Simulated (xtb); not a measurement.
hexanethiol (C6H14S), singlet, geometry from GFN2-xTB.

Input for xtb:
```
$ xtb mol.xyz --gfn 2 --alpb chcl3 --json

# file mol.xyz
21

C     -4.27231411     0.31146578    -0.49971612
C     -2.87333417     0.82335084    -0.81956104
C     -1.79526299     0.00609202    -0.11170355
C     -0.39047006     0.51335646    -0.42756318
C      0.68205977    -0.30864411     0.28369885
C      2.07610922     0.20295892    -0.03621755
S      3.32341482    -0.81950689     0.84333532
H     -4.38037944    -0.72442039    -0.81380716
H     -5.02454415     0.90601275    -1.01276596
H     -4.46278088     0.36541094     0.56995850
H     -2.70863832     0.77961234    -1.89867809
H     -2.79103017     1.86931681    -0.51507351
H     -1.87781643    -1.03982318    -0.41606167
H     -1.96019477     0.04970257     0.96731599
H     -0.22370169     0.46937227    -1.50673448
H     -0.30612076     1.55943677    -0.12267275
H      0.60624953    -1.35514463    -0.02030705
H      0.52383376    -0.26512387     1.36369914
H      2.19990703     1.23440026     0.29484733
H      2.28322793     0.13240834    -1.10435871
H      4.38662521    -0.16053018     0.38764877
```

Task: What does this run give for the total energy, HOMO-LUMO gap, partial charges in atom order, dipole moment?

Result: 
```yaml
total_energy: -23.2463 Eh
HOMO-LUMO gap: 4.53 eV
partial_charges_in_atom_order: C1 -0.10, C2 -0.06, C3 -0.06, C4 -0.06, C5 -0.05, C6 0.01, S7 -0.34, H8 0.04, H9 0.04, H10 0.04, H11 0.03, H12 0.03, H13 0.03, H14 0.03, H15 0.03, H16 0.03, H17 0.04, H18 0.04, H19 0.05, H20 0.05, H21 0.18
dipole_moment: 2.60 D
```
